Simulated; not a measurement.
GaMe2(OH) (C2H7GaO), relaxed as a singlet with RKS PBE0-D4/def2-SVP, starting from the GFN2-xTB geometry. Force threshold 0.02 eV/Å.

Start:

```tsv
atom	x (Å)	y (Å)	z (Å)
Ga1	0.121	0.016	-0.251
C2	0.740	1.602	0.863
H3	0.191	1.685	1.801
H4	0.607	2.517	0.284
H5	1.803	1.494	1.083
C6	-1.173	-1.533	0.111
H7	-0.649	-2.352	0.608
H8	-1.574	-1.907	-0.834
H9	-1.999	-1.224	0.750
O10	0.917	0.071	-1.790
H11	1.015	-0.369	-2.627
```

```csv
step,energy (eV),largest force component (eV/Å),SCF passes
1,-56592.5441,1.604,24
2,-56592.6762,1.026,29
3,-56592.7327,0.639,29
4,-56592.8007,0.472,29
5 (rejected),-56592.7955,1.467,29
6,-56592.8176,0.167,28
7,-56592.8248,0.036,29
8,-56592.8252,0.035,26
9,-56592.8254,0.016,26
10,-56592.8255,0.022,26
11 (rejected),-56592.8255,0.084,25
12,-56592.8257,0.013,26
13 (rejected),-56592.8249,0.145,25
14,-56592.8259,0.022,24
15 (rejected),-56592.8249,0.090,26
16,-56592.8260,0.027,26
17,-56592.8261,0.032,26
18,-56592.8262,0.044,26
19,-56592.8263,0.042,23
20,-56592.8265,0.045,24
21,-56592.8265,0.059,25
22,-56592.8266,0.060,26
23,-56592.8267,0.036,26
24,-56592.8269,0.015,23
25,-56592.8270,0.015,26
```

Force components are those of the run's own axes.

End:

```csv
atom,x (Å),y (Å),z (Å)
Ga1,0.146,0.065,-0.299
C2,0.725,1.510,0.887
H3,0.113,1.588,1.797
H4,0.693,2.469,0.348
H5,1.771,1.338,1.189
C6,-1.053,-1.449,0.075
H7,-0.632,-2.076,0.878
H8,-1.219,-2.084,-0.808
H9,-2.029,-1.081,0.429
O10,0.864,0.209,-1.940
H11,0.622,-0.489,-2.556
```

By distances, no bond broke or formed. The bond that changes most is Ga1–C6, from 2.05 to 1.97 Å (atoms count from 1).

The force fell under the threshold at step 9, but the optimiser went on. No frequencies were taken in this run, so the end may be a saddle point.

It took 27 s on 4 threads of Intel Xeon 6975P-C on a shared host.
